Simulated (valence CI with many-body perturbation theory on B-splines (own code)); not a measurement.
**Pa⁸³⁺: calculated level list**

Calculated by valence CI with perturbative core correlation (CI+MBPT): six valence electrons over a frozen Dirac-Fock core [He], radial functions for each j: 9 s, 9 p, 8 d, 6 f, 3 g, 1 h, with the one-electron correlation potential Σ1, the two-electron term Σ2, the three-electron term Σ3, Breit, model QED; selected CI, second order for the rest, scaled by the run's own slope (own B-spline code, finite nucleus).

The last digits are not significant, and no measured levels were compared; by estimate large intervals hold to a few tenths of a per cent, small ones and those within an open d or f shell to about a per cent. Among the levels kept, up to 1900 cm⁻¹ of a level comes from second order outside the variational space, and about a tenth of that is noise between levels of different J, which matters for small intervals.

Levels 46 to 50 of 50, with energies above the lowest level, (2s^2 2p1/2^2 2p3/2^2) J=2. "Leading %" is the weight of the configuration and term that name the level; weights of strongly mixed levels are sums over their largest components and can fall short, so below about 35 % the name and the second component can differ from the true leading terms, or belong to a minority configuration. In the jj column 3d3/2^4 stands for four electrons in 3d with j = 3/2. Lifetimes count E1, E2, E3, M1 and M2 decay at the calculated energies, and are blank where another channel may lead or the interval is too uncertain; long ones can be off by a factor of two.

```csv
No.,Configuration,Term,J,E (Ry),Leading %,Second component,g,Lifetime,Leading jj
46,2s 2p4 3s,1S,0,1281.8,66,34 % 2s 2p4 3s 3P,,2.43 fs,2s 2p1/2^2 2p3/2^2 3s (100 %)
47,2s 2p4 3p,3P°,1,1290.9,50,22 % 2s 2p4 3p 1P°,1.289,743 as,2s 2p1/2^2 2p3/2^2 3p1/2 (100 %)
48,2s 2p4 3p,3P°,1,1291.0,33,17 % 2s 2p4 3p 3D°,1.281,692 as,2s 2p1/2^2 2p3/2^2 3p1/2 (100 %)
49,2s 2p4 3p,3P°,0,1291.0,77,20 % 2s 2p4 3p 5D°,,10.7 fs,2s 2p1/2^2 2p3/2^2 3p1/2 (100 %)
50,2s 2p4 3p,3D°,2,1291.0,30,26 % 2s 2p4 3p 3F°,1.021,1.08 fs,2s 2p1/2^2 2p3/2^2 3p1/2 (100 %)
```

Where two levels of one J and parity lie close, their mixing, g and order are uncertain.

Time and hardware: the run behind this took 7.2 min on one thread of Intel Xeon at 2.3 GHz. The host was shared with other jobs.
